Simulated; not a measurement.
Trial structure: W(O)2F2 (intended: SMILES [O]=[W](=[O])([F])[F]), positions of W1 and F5 exchanged.

```xyz
5

W     -1.3407    -1.1458    -0.2604
O      1.3610    -0.4029    -1.0139
O      0.5108    -0.0398     1.6558
F     -0.6204     1.6141    -0.4063
F      0.0893    -0.0256     0.0248
```
Charge 0, spin multiplicity 1.

### Question
Where does a relaxation with PBE0/def2-TZVP with def2 ECPs, restricted take it?

### Answer
After 16 energy evaluations the energy has fallen by 624.9 kcal/mol and the intended bonds are there. Against the start: Newly counted as bonds: W1–O2 (2.90 → 1.69 Å), W1–O3 (2.88 → 1.69 Å), W1–F4 (2.86 → 1.85 Å). The end point (C2v): minimum.

Final geometry:
Distances (Å): W1–O2 1.693, W1–O3 1.693, W1–F4 1.849, W1–F5 1.849; angles (°): O2–W1–O3 106.8, O2–W1–F4 109.1, O2–W1–F5 109.1, O3–W1–F4 109.1, O3–W1–F5 109.1, F4–W1–F5 113.3.

Spin–orbit coupling is left out, which matters for heavy atoms. Bonds are judged by distance (1.2 times the sum of covalent radii, 1.32 for bridging hydrogen, 1.5 where pieces are held stiffly; atoms across a flat four-ring of two O, N, S or halogen bridges, and doubly bridged s-block atoms, are not joined).

The first relaxation and Hessian took roughly 9 core-minutes.
